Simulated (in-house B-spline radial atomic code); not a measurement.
The outermost shell (largest non-relativistic mean radius) with and without relativity; Dirac values are averaged over j. Computed with a B-spline radial code for spherical atoms: non-relativistic Hartree-Fock and Dirac-Hartree-Fock, averages of the configuration (point nuclei without relativity, finite nuclei with it).

```tsv
ion	configuration	outermost shell	radius non-relativistic (bohr)	radius Dirac (bohr)	radius change (%)	level non-relativistic (eV)	level Dirac (eV)	spin-orbit splitting (eV)
Be	[He] 2s2	2s	2.6494	2.6489	-0.017797	-8.416	-8.4171	-
N	[He] 2s2 2p3	?	?	?	?	?	?	?
F	[He] 2s2 2p5	?	?	?	?	?	?	?
Fe	[Ar] 3d6 4s2	4s	3.2416	3.2046	-1.1414	-7.078	-7.1761	-
Ga	[Ar] 3d10 4s2 4p1	?	?	?	?	?	?	?
Eu	[Xe] 4f7 6s2	6s	4.8336	4.588	-5.0812	-4.663	-4.9262	-
Tm	[Xe] 4f13 6s2	6s	4.5774	4.2785	-6.5297	-4.924	-5.2872	-
U	[Rn] 5f3 6d1 7s2	7s	5.0503	4.3415	-14.034	-4.537	-5.506	-
Pu	[Rn] 5f6 7s2	7s	5.1773	4.4608	-13.839	-4.360	-5.1388	-
Cm	[Rn] 5f7 6d1 7s2	7s	4.8621	4.0816	-16.053	-4.712	-5.8968	-
No	[Rn] 5f14 7s2	7s	4.8642	4.0298	-17.153	-4.639	-5.6962	-
```

(1) Fill in the row of N.

(2) Fill in the row of F.

(3) Fill in the row of Ga.

(4) Which member changes most?

Answers

(1) outermost shell: 2p; radius non-relativistic (bohr): 1.4466; radius Dirac (bohr): 1.4467; radius change (%): 0.0037859; level non-relativistic (eV): -13.841; level Dirac (eV): -13.835; spin-orbit splitting (eV): 0.018983.

(2) outermost shell: 2p; radius non-relativistic (bohr): 1.0848; radius Dirac (bohr): 1.0847; radius change (%): -0.0066891; level non-relativistic (eV): -19.865; level Dirac (eV): -19.852; spin-orbit splitting (eV): 0.072615.

(3) outermost shell: 4p; radius non-relativistic (bohr): 3.4243; radius Dirac (bohr): 3.4226; radius change (%): -0.04723; level non-relativistic (eV): -5.674; level Dirac (eV): -5.6364; spin-orbit splitting (eV): 0.098205.

(4) Nobelium (No): its 7s shell contracts by 17.2 %.

Run times: 22 timed runs behind this took 0.02 to 2.5 s of wall time each (median 0.29 s), on one thread (processor not recorded).
